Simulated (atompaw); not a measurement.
**Pseudopotential generation for He: PAW (atompaw), PBE, scalar-relativistic.**

atompaw 4.2.0.5 was run on this input:

```
He 2
GGA-PBE scalarrelativistic loggrid 1500 logderivrange -5 5 251
1 0 0 0 0 0
1 0 1
0 0 0
v
1
0.75 0.70 0.55 0.70
y
-2.55
n
y
-0.2
y
1.3
n
custom polynom2 7 10 vanderbiltortho sinc
bessel
0.75
0.75
0.70
0.70
PWSCFOUT
UPFDX 0.0125d0 UPFXMIN -7.d0 UPFZMESH 2.d0
END
```

Command:

```bash
atompaw < He.input > He.log
```

Resulting log (summary file):

```
[... start of the log left out ...]
   1  0      1.0000000E+00 -2.8759984E+00

 Total energy
   Total                    :       -3.80429370493513
   Valence                  :       -3.80429370493513

 PAW parameters:
       lmax =            1
         rc =   0.74974407670817311
        irc =          806
   rc_shape =   0.70077871214623944
    rc_vloc =   0.54941677842352976
    rc_core =   0.70077871214623944
   Vloc: truncated form - Vps(r)=A.sin(qr)/r for r<rc
   Projector type: improved polynomial pseudization + Vanderbilt ortho.
   Sinc^2 compensation charge shape zeroed at   7.0078E-01

 Number of basis functions     4
 No.   n  nodes  l      Energy         Cp coeff         Occ
  1    1    0    0   -0.2875998E+01 -0.2823795E+05  0.1000000E+01
  2  999    1    0   -0.2550000E+01 -0.2209459E+05  0.0000000E+00
  3  999    0    1   -0.2000000E+00  0.6514617E+03  0.0000000E+00
  4  999    1    1    0.1300000E+01  0.4365937E+03  0.0000000E+00

 Eigenvalues of overlap operator (in the basis of projectors):
    1       -2.21944739E+03
    2        7.36130595E-01
    3        9.86213903E+00
    4        3.87372668E+09

The overlap operator has at least one negative eigenvalue!
It might be not positive definite...
Program is stopping.
This probably means that your projectors are too similar
or that your PAW basis is incomplete.
Advice: try to change your input parameters (f.i. : reference energies).
```

The run stopped because the overlap operator built from these waves and projectors is not positive definite.

The run took about 0.12 s on one core of a shared server CPU.
